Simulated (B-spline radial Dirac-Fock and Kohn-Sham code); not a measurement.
## Electron momentum distribution of Cf⁸⁵⁺: Compton profiles

System: Cf⁸⁵⁺, configuration [Ne] 3s2 3p1.

The computed values come from a radial atomic solver: the impulse approximation on Dirac-Fock densities. pz is in atomic units of momentum; subshell profiles are per electron, for a selection of subshells; open shells are spread over both j values by their weights.

```csv
pz,J total,J 2p1/2,J 2p3/2,J 3p1/2,J 3p3/2
0,0.2647,0.0114,0.0139,0.0280,0.0310
0.8,0.2640,0.0114,0.0139,0.0280,0.0310
1,0.2635,0.0114,0.0139,0.0280,0.0310
1.2,0.2630,0.0114,0.0139,0.0280,0.0310
1.4,0.2624,0.0114,0.0139,0.0280,0.0310
1.6,0.2616,0.0114,0.0139,0.0280,0.0310
1.8,0.2608,0.0114,0.0139,0.0280,0.0310
2,0.2599,0.0114,0.0139,0.0280,0.0310
2.5,0.2573,0.0114,0.0139,0.0280,0.0310
3,0.2542,0.0114,0.0139,0.0279,0.0309
4,0.2465,0.0114,0.0139,0.0278,0.0307
5,0.2373,0.0113,0.0139,0.0276,0.0303
7,0.2161,0.0113,0.0138,0.0265,0.0286
10,0.1829,0.0112,0.0136,0.0232,0.0238
15,0.1397,0.0109,0.0129,0.0146,0.0128
20,0.1126,0.0102,0.0116,0.00690,0.00504
30,0.07381,0.00794,0.00794,0.00147,0.00175
40,0.04498,0.00543,0.00460,0.00122,0.00158
60,0.01818,0.00213,0.00127,0.000731,0.000568
100,0.005180,0.000346,0.000113,0.000125,4.86e-05
```

J(0) = 0.2647. The 3s1/2 subshell gives the largest part, 36 %.

Mean momentum ⟨p⟩ by subshell (a.u.): 1s1/2 127, 2s1/2 45.6, 2p1/2 58.4, 2p3/2 45.2, 3s1/2 24.3, 3p1/2 28.7, 3p3/2 24.8.
